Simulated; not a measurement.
AlCl2(NCS) (AlCSNCl₂). Total charge 0; singlet. Geometry PBE-D4/def2-SVP; atoms count from 1.

Cartesian coordinates in Å:
```
Al -0.334 0.956 0.664
Cl -0.310 0.820 2.749
Cl -0.927 2.718 -0.289
N 0.155 -0.444 -0.309
C 0.490 -1.401 -0.975
S 0.926 -2.649 -1.841
```

Estimate the Mulliken populations from the PBE0/def2-TZVP orbitals of the program.


```json
{"atom": "Al1", "charge (e)": "0.57"}
{"atom": "Cl2", "charge (e)": "-0.21"}
{"atom": "Cl3", "charge (e)": "-0.21"}
{"atom": "N4", "charge (e)": "-0.21"}
{"atom": "C5", "charge (e)": "0.19"}
{"atom": "S6", "charge (e)": "-0.14"}
```
Mulliken values depend strongly on the basis.

And the Mayer bond orders between heavy atoms (over 0.3)?

Al1–Cl2 1.25 (2.09 Å); Al1–Cl3 1.25 (2.09 Å); Al1–N4 1.14 (1.77 Å); N4–C5 1.92 (1.21 Å); C5–S6 2.10 (1.58 Å).
